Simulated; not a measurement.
`[CH3][GeH]([F])[F]` + `C=COC(C)F` → `[F][GeH]([F])[F]` + `C=COC(C)C`  (formal exchange of groups at a Ge–C bond)

Isolated molecules relaxed with PBE0-D4/def2-TZVP; ΔE leaves out vibrations. CCSD(T)/CBS is the MP2 limit (def2-TZVPP, def2-QZVPP) plus CCSD(T) − MP2 in def2-TZVPP, frozen cores. Functionals use def2-TZVPP. For Ge outer-core shells are correlated without core-valence functions, which leaves a few kJ/mol of doubt a bond. Scalar relativity is left out up to krypton. Each species was taken in one conformer, which may not be the lowest.

| level | ΔE (kJ/mol) |
| --- | --- |
| revPBE-D4 | -69.1 |
| CAM-B3LYP-D4 | -66.0 |
| RPA@PBE/def2-TZVPP | -70.5 |
| HF/def2-SVP | -53.5 |
| CCSD(T)/def2-SVP | -74.0 |
| CCSD/def2-TZVPP | -72.5 |
| MP2/CBS(def2) | -79.3 |
| CCSD/CBS(def2) | -69.5 |

(1) What does CCSD(T)/CBS give? (An estimate is asked.)

(2) What do rigid-rotor, harmonic-oscillator terms from PBE0-D4/def2-TZVP frequencies (298.15 K, 1 bar) make of the CCSD(T)/CBS value? (Best estimate.)

Largest T1 diagnostic among the species: 0.012.

Results:

(1) Computed: -70.7 kJ/mol. The listed levels differ from it by 1.6, 4.7, 0.2, 17.2, -3.3, -1.8, -8.6, 1.2 kJ/mol.

(2) Computed: ΔZPE = +3.8 kJ/mol, ΔH = -67.9 kJ/mol, ΔS = -20 J/(mol·K), ΔG = -61.9 kJ/mol.

In def2-TZVPP, CCSD(T) changes the Hartree–Fock value by −5.9 kJ/mol (the triples alone add −1.2 kJ/mol) and MP2 changes it by −14.5 kJ/mol. From BLYP to BHLYP (50 % exact exchange), in def2-TZVPP and without D4, ΔE moves by −4.9 kJ/mol. Leaving LDA and LC-ωPBE aside and taking each functional with its dispersion term where it has one, the values, not all of them listed here, spread over 9.3 kJ/mol, from B97M-V to PBE-D4.

CCSD(T)/CBS has its own doubt, a few kJ/mol and more with outer-core shells, so smaller differences from it don't rank the levels.

Wall times of runs on species here (5 to 16 atoms): revPBE-D4/def2-TZVPP single point (4 runs), 1.1 to 3 s each on 2 to 4 threads, plus one NVIDIA H100 GPU for one of the runs; PBE0-D4/def2-TZVP vibrational analysis (4 runs), 39 s to 3.8 min each on 2 to 4 threads, plus one NVIDIA H100 GPU for one of the runs. They ran on AMD EPYC 7R13 or Arm Neoverse V1 (where recorded). Some hosts and some GPUs were shared, so the times are rough. The program was a development build.
